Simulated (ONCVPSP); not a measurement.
## Pseudopotential generation for Pu: ONCV, PBE, scalar-relativistic.

The input file (ONCVPSP 4.0.1):

```
# ATOM AND REFERENCE CONFIGURATION
# atsym  z   nc   nv     iexc    psfile
  Pu 94.00   13    5        4      upf
#
#   n    l    f
    1    0    2.00
    2    0    2.00
    2    1    6.00
    3    0    2.00
    3    1    6.00
    3    2   10.00
    4    0    2.00
    4    1    6.00
    4    2   10.00
    4    3   14.00
    5    0    2.00
    5    1    6.00
    5    2   10.00
    5    3    6.00
    6    0    2.00
    6    1    6.00
    6    2    1.00
    7    0    1.00
#
# PSEUDOPOTENTIAL AND OPTIMIZATION
# lmax
    3
#
#   l,   rc,      ep,       ncon, nbas, qcut
    0    2.75    0.00    3    7    5.20
    1    2.85    0.00    4    7    5.70
    2    4.00    0.00    5    9    4.30
    3    1.70    0.00    5   10   11.30
#
# LOCAL POTENTIAL
# lloc, lpopt,  rc(5),   dvloc0
    4    3    1.20    2.00
#
# VANDERBILT-KLEINMAN-BYLANDER PROJECTORs
# l, nproj, debl
    0    2    3.50
    1    2    2.80
    2    2    3.80
    3    3    1.40
#
# MODEL CORE CHARGE
# icmod, fcfact, rcfact
    3    5.00    1.40
#
# LOG DERIVATIVE ANALYSIS
# epsh1, epsh2, depsh
   -3.00    5.00    0.02
#
# OUTPUT GRID
# rlmax, drl
    6.00    0.01
#
# TEST CONFIGURATIONS
# ncnf
    4
# nvcnf
#   n    l    f
    5
    5    3    6.00
    6    0    2.00
    6    1    6.00
    6    2    0.00
    7    0    2.00
#
    5
    5    3    6.00
    6    0    2.00
    6    1    6.00
    6    2    0.00
    7    0    1.00
#
    5
    5    3    6.00
    6    0    2.00
    6    1    6.00
    6    2    0.00
    7    0    0.00
#
    5
    5    3    7.00
    6    0    2.00
    6    1    6.00
    6    2    0.00
    7    0    0.00
#
```

Command:

```bash
oncvpsp.x < Pu.dat > Pu.out
```

Output (shortened: citation, most of the input echo, consistency checks and plot data are left out):

```
ONCVPSP  (Optimized Norm-Conservinng Vanderbilt PSeudopotential)
scalar-relativistic version 4.0.1

#   n    l    f        energy (Ha)
    1    0    2.00    -4.4984873E+03
    2    0    2.00    -8.4798368E+02
    2    1    6.00    -6.9837477E+02
    3    0    2.00    -2.1552903E+02
    3    1    6.00    -1.7424810E+02
    3    2   10.00    -1.3979247E+02
    4    0    2.00    -5.5558239E+01
    4    1    6.00    -4.2096002E+01
    4    2   10.00    -2.9011226E+01
    4    3   14.00    -1.5290893E+01
    5    0    2.00    -1.2383040E+01
    5    1    6.00    -8.1802888E+00
    5    2   10.00    -3.8788012E+00
    5    3    6.00    -5.6034974E-02
    6    0    2.00    -1.7827390E+00
    6    1    6.00    -8.0567896E-01
    6    2    1.00    -4.0708149E-02
    7    0    1.00    -1.3564278E-01

Reference configufation results
  iterations    29
  all-electron total energy (Ha)   -2.95709554D+04

Begin loop to  construct optimized pseudo wave functions
and semi-local pseudopoentials for all angular momenta

Calculating optimized projector #   1

 for l=   0

    Fraction of norm inside rc  0.990883
    Optimizing pswf for qcut=   5.20 a_B^-1,  ecut=  13.52 Ha
    Residual kinetic energy error=  6.34D-08 Ha

    Energy error per electron        Cutoff
         Ha          eV             Ha
         0.01000     0.27211        2.74
         0.00100     0.02721        7.00
         0.00010     0.00272        9.11
         0.00001     0.00027       10.67

Calculating optimized projector #   2

 for l=   0

    Fraction of norm inside rc  0.145788
    Optimizing pswf for qcut=   5.20 a_B^-1,  ecut=  13.52 Ha
    Residual kinetic energy error=  8.12D-08 Ha

    Energy error per electron        Cutoff
         Ha          eV             Ha
         0.01000     0.27211        2.25
         0.00100     0.02721        6.63
         0.00010     0.00272        9.06
         0.00001     0.00027       10.77

   Wellstate for l =  1  n =  9
     eigenvalue =   1.9943
     asymptotic potential =   2.4943
     half-point radius =  5.2822

Calculating optimized projector #   1

 for l=   1

    Fraction of norm inside rc  0.944540
    Optimizing pswf for qcut=   5.70 a_B^-1,  ecut=  16.27 Ha
    Residual kinetic energy error=  2.54D-08 Ha

    Energy error per electron        Cutoff
         Ha          eV             Ha
         0.01000     0.27211        3.82
         0.00100     0.02721        5.16
         0.00010     0.00272        8.70
         0.00001     0.00027       11.38

Calculating optimized projector #   2

 for l=   1

    Fraction of norm inside rc  0.179349
    Optimizing pswf for qcut=   5.70 a_B^-1,  ecut=  16.27 Ha
    Residual kinetic energy error=  4.77D-07 Ha

    Energy error per electron        Cutoff
         Ha          eV             Ha
         0.01000     0.27211        4.45
         0.00100     0.02721       10.19
         0.00010     0.00272       12.70
         0.00001     0.00027       14.28

   Wellstate for l =  2  n = 11
     eigenvalue =   3.7593
     asymptotic potential =   4.2593
     half-point radius =  6.4579

Calculating optimized projector #   1

 for l=   2

    Fraction of norm inside rc  0.613240
    Optimizing pswf for qcut=   4.30 a_B^-1,  ecut=   9.24 Ha
    Residual kinetic energy error=  5.29D-09 Ha

    Energy error per electron        Cutoff
         Ha          eV             Ha
         0.01000     0.27211        3.24
         0.00100     0.02721        4.69
         0.00010     0.00272        5.93
         0.00001     0.00027        6.86

Calculating optimized projector #   2

 for l=   2

    Fraction of norm inside rc  0.203457
    Optimizing pswf for qcut=   4.30 a_B^-1,  ecut=   9.24 Ha
    Residual kinetic energy error=  1.19D-04 Ha

    Energy error per electron        Cutoff
         Ha          eV             Ha
         0.01000     0.27211        5.69
         0.00100     0.02721        6.70
         0.00010     0.00272       10.81
         0.00001     0.00027       24.77

   Wellstate for l =  3  n =  6
     eigenvalue =   1.3440
     asymptotic potential =   1.8440
     half-point radius =  3.0697

   Wellstate for l =  3  n =  7
     eigenvalue =   2.7440
     asymptotic potential =   3.2440
     half-point radius =  3.4288

Calculating optimized projector #   1

 for l=   3

    Fraction of norm inside rc  0.729657
    Optimizing pswf for qcut=  11.30 a_B^-1,  ecut=  63.80 Ha
    Residual kinetic energy error=  7.41D-06 Ha

    Energy error per electron        Cutoff
         Ha          eV             Ha
         0.01000     0.27211       38.89
         0.00100     0.02721       46.52
         0.00010     0.00272       53.02
         0.00001     0.00027       60.31

Calculating optimized projector #   2

 for l=   3

    Fraction of norm inside rc  0.155866
    Optimizing pswf for qcut=  11.30 a_B^-1,  ecut=  63.80 Ha
    Residual kinetic energy error=  8.11D-07 Ha

    Energy error per electron        Cutoff
         Ha          eV             Ha
         0.01000     0.27211       38.25
         0.00100     0.02721       46.72
         0.00010     0.00272       53.56
         0.00001     0.00027       58.66

Calculating optimized projector #   3

 for l=   3

    Fraction of norm inside rc  0.117028
    Optimizing pswf for qcut=  11.30 a_B^-1,  ecut=  63.80 Ha
    Residual kinetic energy error=  2.32D-06 Ha

    Energy error per electron        Cutoff
         Ha          eV             Ha
         0.01000     0.27211       39.50
         0.00100     0.02721       48.41
         0.00010     0.00272       55.38
         0.00001     0.00027       60.77

Construct Vanderbilt / Kleinmman-Bylander projectors

B matrix Hermiticity error, ll=   0
   1   2    1.5465E-04

  Orthonormal projector coefficients  9.1821E+00  1.1768E+00

B matrix Hermiticity error, ll=   1
   1   2    2.5419E-04

  Orthonormal projector coefficients  7.7825E+00  9.6455E-01

B matrix Hermiticity error, ll=   2
   1   2    1.5277E-04

  Orthonormal projector coefficients  6.5748E+00  5.6272E-01

B matrix Hermiticity error, ll=   3
   1   2    2.9709E-04
   1   3   -4.5538E-04
   2   3    1.6283E-04

  Orthonormal projector coefficients -7.5865E+00 -3.3874E+00 -6.6913E-01

Model core correction analysis
  based on d2Exc/dn_idn_j

d2excae - all-electron derivatives

   -1.404793D-02   -1.493017D-02   -1.183129D-02   -4.247915D-03
   -2.974952D-03
   -1.492998D-02   -2.210677D-02   -1.727491D-02   -3.288804D-03
   -1.262603D-03
   -1.183107D-02   -1.727487D-02   -1.926131D-02   -7.212148D-03
   -3.135655D-03
   -4.247599D-03   -3.288671D-03   -7.211847D-03   -1.665837D-02
   -1.910930D-02
   -2.974213D-03   -1.262261D-03   -3.134231D-03   -1.910841D-02
   -2.560172D-02

d2excps - pseudofunction derivatives with no core correction

   -2.570284D-02   -2.416383D-02   -1.701106D-02   -4.703550D-03
   -3.558634D-03
   -2.416258D-02   -3.161641D-02   -1.837023D-02   -3.473348D-03
   -2.180714D-03
   -1.701112D-02   -1.837043D-02   -1.949426D-02   -7.319415D-03
   -3.309404D-03
   -4.703239D-03   -3.473221D-03   -7.319110D-03   -1.675605D-02
   -1.917425D-02
   -3.557934D-03   -2.180466D-03   -3.307972D-03   -1.917337D-02
   -2.569983D-02

rms 2nd derivative error    4.270130E-03

rmatch, rhocmatch    1.1197    7.6020

Teter function model core charge with specified parameters

d2excps - pseudofunction derivatives with core correction

   -1.619671D-02   -1.585177D-02   -1.297273D-02   -4.448296D-03
   -3.028411D-03
   -1.585176D-02   -1.733890D-02   -1.407520D-02   -3.203411D-03
   -1.162760D-03
   -1.297259D-02   -1.407508D-02   -1.699784D-02   -7.104631D-03
   -3.104172D-03
   -4.447978D-03   -3.203269D-03   -7.104296D-03   -1.672033D-02
   -1.915754D-02
   -3.027671D-03   -1.162410D-03   -3.102745D-03   -1.915667D-02
   -2.560437D-02

rms 2nd derivative error    1.515374E-03

Pseudoatom total energy  -72.776837

Diagnostic tests using Vanderbilt-Kleinman-Bylander pseudopotentials
  1 or more projectors used as specified by nproj input data

   l    rcore       rmatch      e in        delta e   norm test  slope test

   0   2.7631199   2.8470142  -1.7827390  -0.0000002   1.0000986   1.0000837
   0   2.7631199   2.8470142  -0.1356428   0.0000016   1.0000184   0.9999892

   1   2.8640963   2.9510565  -0.8056790   0.0000000   1.0000716   1.0000707
   1   2.8640963   2.9510565   1.9943210   0.0000042   1.0001957   1.0001957

   2   4.0038199   4.1253846  -0.0407081   0.0000000   1.0000342   1.0000353
   2   4.0038199   4.1253846   3.7592918   0.0000033   1.0001884   1.0001884

   3   1.7020147   1.7536915  -0.0560350  -0.0000155   1.0001808   1.0001362
   3   1.7020147   1.7536915   1.3439650   0.0000053   1.0004077   1.0004077
   3   1.7020147   1.7536915   2.7439650   0.0000590   1.0004300   1.0004300

 Testing for bound ghosts
   n   l    E NL Schr. Eq   E Basis Diag.   E Cutoff

   1   0       -1.782739       -1.782688     25.16
       0                       -0.982018     25.16  WARNING - GHOST(-)
   2   0       -0.135641       -0.128393     25.16

   2   1       -0.805679       -0.805655     27.37

   3   2       -0.040708       -0.039878     27.63

   4   3       -0.056050       -0.052914    255.60

 Testing for highly-localized positive-energy ghosts
       l    <radius>/rc     E Basis Diag.   E Cutoff

       1        0.340009        3.040201     27.37  WARNING - GHOST(+)

       2        0.451538        6.070616     27.63  WARNING - GHOST(+)

Test configuration 0

   n   l     f        eae           eps        diff
   1   0  2.0000-4498.48725069
   2   0  2.0000 -847.98368419
   2   1  6.0000 -698.37476864
   3   0  2.0000 -215.52903110
   3   1  6.0000 -174.24810048
   3   2 10.0000 -139.79247156
   4   0  2.0000  -55.55823872
   4   1  6.0000  -42.09600180
   4   2 10.0000  -29.01122626
   4   3 14.0000  -15.29089278
   5   0  2.0000  -12.38304019
   5   1  6.0000   -8.18028879
   5   2 10.0000   -3.87880123
   5   3  6.0000   -0.05603497   -0.05605045   -1.55D-05
   6   0  2.0000   -1.78273898   -1.78273918   -1.98D-07
   6   1  6.0000   -0.80567896   -0.80567894    2.09D-08
   6   2  1.0000   -0.04070815   -0.04070813    2.32D-08
   7   0  1.0000   -0.13564278   -0.13564114    1.64D-06

    Total energies and differences
      AE_ref= -2.95709554D+04  AE_tst= -2.95709554D+04  dif=  0.00D+00
      PS_ref= -7.27768371D+01  PS_tst= -7.27768371D+01  dif= -7.25D-13
      PSP excitation error=  7.25D-13

Test configuration 1

   n   l     f        eae           eps        diff
   1   0  2.0000-4498.50086023
   2   0  2.0000 -847.99848020
   2   1  6.0000 -698.38958404
   3   0  2.0000 -215.54320970
   3   1  6.0000 -174.26227361
   3   2 10.0000 -139.80677946
   4   0  2.0000  -55.57243803
   4   1  6.0000  -42.11024041
   4   2 10.0000  -29.02550677
   4   3 14.0000  -15.30510162
   5   0  2.0000  -12.39759996
   5   1  6.0000   -8.19513492
   5   2 10.0000   -3.89444682
   5   3  6.0000   -0.07247926   -0.07200738    4.72D-04
   6   0  2.0000   -1.80126021   -1.79952772    1.73D-03
   6   1  6.0000   -0.82249646   -0.82277619   -2.80D-04
   7   0  2.0000   -0.14156597   -0.14156250    3.47D-06

    Total energies and differences
      AE_ref= -2.95709554D+04  AE_tst= -2.95710494D+04  dif= -9.40D-02
      PS_ref= -7.27768371D+01  PS_tst= -7.28708091D+01  dif= -9.40D-02
      PSP excitation error=  1.06D-05

Test configuration 2

   n   l     f        eae           eps        diff
   1   0  2.0000-4498.72665127
   2   0  2.0000 -848.22317942
   2   1  6.0000 -698.61432638
   3   0  2.0000 -215.76691141
   3   1  6.0000 -174.48597504
   3   2 10.0000 -140.03051550
   4   0  2.0000  -55.79629313
   4   1  6.0000  -42.33411822
   4   2 10.0000  -29.24937385
   4   3 14.0000  -15.52886359
   5   0  2.0000  -12.62154630
   5   1  6.0000   -8.41932795
   5   2 10.0000   -4.11916589
   5   3  6.0000   -0.29809172   -0.29770863    3.83D-04
   6   0  2.0000   -2.02932228   -2.02706269    2.26D-03
   6   1  6.0000   -1.05081741   -1.05059032    2.27D-04
   7   0  1.0000   -0.32805186   -0.32795544    9.64D-05

    Total energies and differences
      AE_ref= -2.95709554D+04  AE_tst= -2.95708168D+04  dif=  1.39D-01
      PS_ref= -7.27768371D+01  PS_tst= -7.26381104D+01  dif=  1.39D-01
      PSP excitation error= -1.02D-04

Test configuration 3

psatom: WARNING lschvkbb convergence error n,l,iter=   4   3   3
ea(ii),et,emin,emax -5.605045E-02 -6.165549E-02 -6.165549E-02 -6.165549E-02
run_config: WARNING for fully non-local PS atom, stg. 1
 WARNING no output for configuration 4

Test configuration 4

   n   l     f        eae           eps        diff
   1   0  2.0000-4498.57187211
   2   0  2.0000 -848.06159119
   2   1  6.0000 -698.45310936
   3   0  2.0000 -215.59868482
   3   1  6.0000 -174.31774597
   3   2 10.0000 -139.86253094
   4   0  2.0000  -55.62849673
   4   1  6.0000  -42.16643312
   4   2 10.0000  -29.08160694
   4   3 14.0000  -15.36044310
   5   0  2.0000  -12.45358514
   5   1  6.0000   -8.25301979
   5   2 10.0000   -3.95689463
   5   3  7.0000   -0.16742619   -0.16792042   -4.94D-04
   6   0  2.0000   -1.89731481   -1.89066120    6.65D-03
   6   1  6.0000   -0.94130726   -0.93889219    2.42D-03

    Total energies and differences
      AE_ref= -2.95709554D+04  AE_tst= -2.95707403D+04  dif=  2.15D-01
      PS_ref= -7.27768371D+01  PS_tst= -7.25606060D+01  dif=  2.16D-01
      PSP excitation error= -1.07D-03
```

Note: ghosts flagged at negative energy: s at -26.7 eV; GHOST(+) flagged for p at 82.7 eV, d at 165.2 eV. A true bound ghost makes a file unfit for plane-wave use.

The run took about 9.9 s on one core of a shared server CPU.
